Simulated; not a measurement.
Reaction: CH5OSi (SMILES O[CH][SiH3], doublet) → CH5OSi (SMILES C[SiH]O, doublet)
Each species at its own B3LYP-D3(BJ)/def2-TZVP minimum, one conformer.

Wanted: isomerisation energy (electronic), in kJ/mol. Radicals and triplets start from unrestricted determinants; spin-orbit coupling is neglected. CBS(X,Y): correlation extrapolated as X^-3, Hartree-Fock from the larger set. A bracket is a step between two methods taken in the basis named. The functionals are non-relativistic, so their misses hold any scalar relativity. 'core' is core correlation in cc-pwCVTZ (1s frozen past Ne), 'X2C' scalar relativity in cc-pVTZ-DK, both at CCSD(T).

CCSD(T)/CBS(cc-pV(T+d)Z,cc-pV(Q+d)Z) + [CCSDT(Q) - CCSD(T)]/cc-pV(D+d)Z + core + X2C gives -201.2 kJ/mol.

Q: How far off this value is PBE/def2-TZVPD, in which direction, and which of these levels come nearer: r2SCAN/def2-TZVPD, B3LYP/def2-TZVPD, PBE0/def2-TZVPD, CCSD(T)/CBS(cc-pV(T+d)Z,cc-pV(Q+d)Z) + core + X2C?

A: PBE gives -189.7 kJ/mol, 11.5 kJ/mol above it. Differences of the others: r2SCAN/def2-TZVPD 6.1; B3LYP/def2-TZVPD 14.2; PBE0/def2-TZVPD 9.0; CCSD(T)/CBS(cc-pV(T+d)Z,cc-pV(Q+d)Z) + core + X2C -0.2 kJ/mol. Nearer than PBE: r2SCAN/def2-TZVPD, PBE0/def2-TZVPD, CCSD(T)/CBS(cc-pV(T+d)Z,cc-pV(Q+d)Z) + core + X2C.
